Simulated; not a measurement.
Reactions of `F[SiH](Cl)C[SiH3]`.

Calculated with an electronic-structure code (gas phase, PBE0-D4/def2-TZVP geometries, no zero-point term in ΔE). CCSD(T)/CBS is the MP2 limit (def2-TZVPP, def2-QZVPP) plus CCSD(T) − MP2 in def2-TZVPP, frozen cores. This one scheme is used for every species. Triplets are unrestricted, without spin–orbit coupling. For Mg outer-core shells are correlated without core-valence functions, which leaves a few kJ/mol of doubt a bond. One conformer a species, not always the lowest.

(1) Order these by ΔE at CCSD(T)/CBS, lowest first. (Best estimate.)
A. `F[SiH](Cl)C[SiH3]` + H–F → `FC[SiH](F)Cl` + SiH₄
B. `F[SiH](Cl)C[SiH3]` → `FC[SiH3]` + `[SiH]Cl`
C. `F[SiH](Cl)C[SiH3]` → `[CH2]` (triplet) + `F[SiH]([SiH3])Cl`
D. `F[SiH](Cl)C[SiH3]` + NH₃ → `N[SiH](F)C[SiH3]` + HCl
E. `F[SiH](Cl)C[SiH3]` + `[OH][Mg][N]([SiH3])[SiH3]` → `[SiH3][O][Mg][N]([SiH3])[SiH3]` + `C[SiH](F)Cl`
F. `F[SiH](Cl)C[SiH3]` → `FC[SiH]([SiH3])Cl`
G. `F[SiH](Cl)C[SiH3]` + `OCCO` → `OCCO[SiH3]` + `C[SiH](F)Cl`
H. `F[SiH](Cl)C[SiH3]` + H₂ → `F[SiH2]C[SiH3]` + HCl

Largest T1 diagnostic: 0.013, for `[SiH]Cl`.

Answers

(1) E (-122.9 kJ/mol), G (-87.0 kJ/mol), D (+36.9 kJ/mol), H (+91.7 kJ/mol), A (+131.3 kJ/mol), F (+271.4 kJ/mol), B (+472.6 kJ/mol), C (+500.3 kJ/mol).

Wall-clock times of runs on species here: CCSD(T)/def2-TZVPP single point (19 runs), 0.1 s to 4.6 min each. They ran on 2 to 4 threads of various AMD EPYC, Arm Neoverse and Intel Xeon processors (where recorded), plus one NVIDIA H100 GPU for 2 of the runs. Some shared hosts and GPUs; development build.
